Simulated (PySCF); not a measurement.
Job file and geometry (Å, from GFN2-xTB) of an NMR shielding run on SMILES C(=C)(C)[C@@H](Cl)[Ge]([F])([F])[F], C4H6ClF3Ge, GIAO PBE0/pcSseg-1 NMR shielding, non-relativistic, gas phase (PySCF); density fitting, a coarse starting grid and PySCF grid level 2 are the driver's defaults:

```
$ OMP_NUM_THREADS=1 python probes_run.py task.json out

{"job": {"kind": "nmr", "xc": "PBE0", "basis": "pcSseg-1"}, "charge": 0, "multiplicity": 1}
C     -1.796857    -0.192853    -0.953243
C     -0.824296    -0.387985    -0.074909
C     -0.988635    -0.209723     1.403699
C      0.559209    -0.779127    -0.463210
Cl     0.761053    -1.345690    -2.112371
Ge     1.848460     0.842794    -0.236107
F      3.252803     0.840222    -1.254625
F      2.564930     1.096491     1.345215
F      1.158043     2.403085    -0.577792
H     -1.647365    -0.315611    -2.011270
H     -2.786846     0.080002    -0.633432
H     -0.287177     0.545869     1.768038
H     -0.781862    -1.141054     1.929952
H     -1.997887     0.111806     1.640947
H      0.962013    -1.540236     0.207197
```

**Question.** What does the program print?

**Answer.** 
```
coarse grid: 65184 points
cycle   1  E = -2991.4488807503  dE =  2.262e-01  |g| = 1.375e+00  |ddm| = 3.798e+00
cycle   2  E = -2990.9536451873  dE =  4.952e-01  |g| = 2.244e+00  |ddm| = 2.315e+00
cycle   3  E = -2991.6867803099  dE = -7.331e-01  |g| = 2.382e-01  |ddm| = 1.606e+00
cycle   4  E = -2991.6952236362  dE = -8.443e-03  |g| = 1.097e-01  |ddm| = 2.780e-01
cycle   5  E = -2991.6974322609  dE = -2.209e-03  |g| = 3.377e-02  |ddm| = 1.182e-01
cycle   6  E = -2991.6976826466  dE = -2.504e-04  |g| = 5.555e-03  |ddm| = 3.189e-02
cycle   7  E = -2991.6976891441  dE = -6.497e-06  |g| = 2.172e-03  |ddm| = 8.179e-03
final grid: 136664 points
cycle   8  E = -2991.6976260245  dE =  1.093e-06  |g| = 3.132e-03  |ddm| = 5.477e-03
cycle   9  E = -2991.6976228843  dE =  3.140e-06  |g| = 4.785e-03  |ddm| = 7.144e-03
cycle  10  E = -2991.6976284116  dE = -5.527e-06  |g| = 3.533e-04  |ddm| = 4.144e-03
cycle  11  E = -2991.6976284390  dE = -2.741e-08  |g| = 7.037e-05  |ddm| = 3.948e-04
cycle  12  E = -2991.6976284402  dE = -1.150e-09  |g| = 1.369e-05  |ddm| = 7.645e-05
cycle  13  E = -2991.6976284402  dE = -3.001e-11  |g| = 5.377e-06  |ddm| = 1.168e-05
converged SCF energy = -2991.6976284402

GIAO shielding tensors (ppm)
atom      isotropic    diamagn.    paramagn.     s11        s22        s33       span
  0 C       60.503     251.125    -190.622    -46.530     65.752    162.287    208.817
  1 C       43.691     261.643    -217.952    -70.887     48.640    153.319    224.206
  2 C      162.495     247.329     -84.834    148.180    151.949    187.356     39.176
  3 C      116.677     249.066    -132.390     89.956    126.823    133.250     43.294
  4 Cl     828.691    1146.900    -318.210    674.091    780.521   1031.460    357.370
  5 Ge    1428.586    2754.284   -1325.698   1377.359   1403.405   1504.995    127.636
  6 F      315.688     475.275    -159.587    239.114    302.632    405.319    166.205
  7 F      297.585     476.628    -179.044    221.981    262.594    408.178    186.197
  8 F      322.908     477.203    -154.295    251.165    306.404    411.156    159.991
  9 H       25.607      31.092      -5.484     22.071     23.367     31.384      9.312
 10 H       25.886      30.353      -4.466     23.120     24.620     29.919      6.799
 11 H       29.791      30.278      -0.487     24.326     31.285     33.760      9.434
 12 H       29.793      29.042       0.751     25.924     27.607     35.847      9.923
 13 H       29.378      29.880      -0.502     24.904     27.444     35.786     10.882
 14 H       26.933      30.147      -3.214     22.668     27.037     31.094      8.426
```

Relativistic effects, spin–orbit coupling among them, are left out; they matter for Ge and for the light atoms bonded to it.

Size and cost of the density-fitted run: 214 basis functions, 83 s wall time on 1 thread of an Arm Neoverse N1, shared host; peak memory 1.1 GiB.
